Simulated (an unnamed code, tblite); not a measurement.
Isomers of Si$_{3}$N$_{5}$⁻ (singlet), found by a short tight-binding search and relaxed with PBE0-D4/def2-SVPD in the unnamed code.

The xTB rows come from tblite. Correlated methods freeze 20 core orbitals.

Run but left out: HF/def2-SVPD, HF/def2-TZVPD (A: restricted singlet, unstable towards broken spin symmetry).

A: The restricted singlet is unstable towards broken spin symmetry in Hartree–Fock (as tested in another run); at PBE-D4/def2-TZVPD, BLYP-D4/def2-TZVPD, r2SCAN-D4/def2-TZVPD, PBE0-D4/def2-TZVPD and others this wasn't settled. At CCSD(T)/def2-SVPD T1 of the charge -1 singlet is large (up to 0.045), so the single-reference result is doubtful. At CCSD(T)/def2-SVPD, MP2/def2-TZVPD the restricted singlet (for correlated methods, its reference) is unstable: a solution with broken spin symmetry lies lower. B: The restricted singlet is unstable towards broken spin symmetry in Hartree–Fock (as tested in another run); at PBE-D4/def2-TZVPD, BLYP-D4/def2-TZVPD, r2SCAN-D4/def2-TZVPD, PBE0-D4/def2-TZVPD and others this wasn't settled. At CCSD(T)/def2-SVPD T1 of the charge -1 singlet is large (up to 0.027), so the single-reference result is doubtful. At CCSD(T)/def2-SVPD, MP2/def2-TZVPD the restricted singlet (for correlated methods, its reference) is unstable: a solution with broken spin symmetry lies lower.

Other spin states weren't relaxed.

A:

```
atom   x (Å)   y (Å)   z (Å)
 Si1  -1.064   2.374  -0.166
 Si2  -0.270   0.051  -0.085
 Si3   2.493  -1.307  -0.949
  N4  -1.531  -0.514   1.025
  N5  -2.430   0.381   1.063
  N6  -2.149   1.640   0.940
  N7   1.105  -0.821  -0.241
  N8   3.846  -1.804  -1.586
```

B:

| atom | x (Å) | y (Å) | z (Å) |
| --- | --- | --- | --- |
| Si1 | 2.427 | 0.865 | 1.763 |
| Si2 | 0.259 | 0.065 | 0.237 |
| Si3 | -2.401 | -1.359 | -0.963 |
| N4 | -3.692 | -2.058 | -1.534 |
| N5 | -1.063 | -0.619 | -0.400 |
| N6 | 1.098 | -0.158 | 1.665 |
| N7 | 2.168 | 1.821 | -0.062 |
| N8 | 1.205 | 1.443 | -0.708 |

Estimate which lies lowest at each level, and how far above it the others are (kcal/mol).


| level | A | B |
| --- | --- | --- |
| GFN1-xTB | 29.4 | 0.0 |
| GFN2-xTB | 9.6 | 0.0 |
| PBE-D4/def2-TZVPD | 35.6 | 0.0 |
| BLYP-D4/def2-TZVPD | 40.9 | 0.0 |
| r2SCAN-D4/def2-TZVPD | 39.9 | 0.0 |
| PBE0-D4/def2-TZVPD | 41.4 | 0.0 |
| r2SCAN0-D4/def2-TZVPD | 44.7 | 0.0 |
| ωB97M-V/def2-TZVPD | 50.2 | 0.0 |
| MP2/def2-SVPD | 47.4 | 0.0 |
| MP2/def2-TZVPD | 48.7 | 0.0 |
| CCSD/def2-SVPD | 49.1 | 0.0 |
| CCSD(T)/def2-SVPD | 44.5 | 0.0 |
Point groups (tolerance 0.1 Å): A not assigned, B Cs. Lower isomers may exist.

Cost (inputs of 8 atoms), wall time on Arm Neoverse V1: BLYP-D4/def2-TZVPD single point in the unnamed code (2 runs), 4.9 to 5 s each on 4 threads; r2SCAN-D4/def2-TZVPD single point in the unnamed code (2 runs), 8.5 s each on 4 threads; MP2/def2-TZVPD single point in the unnamed code (2 runs), 12 to 13 s each on 4 threads; PBE0-D4/def2-TZVPD single point in the unnamed code (2 runs), 10 to 17 s each on 4 threads; CCSD(T)/def2-SVPD single point in the unnamed code (2 runs), 57 to 64 s each on 4 threads. Each time covers all that its run computed. The hosts were shared, so the times are rough. The unnamed code was a development build.
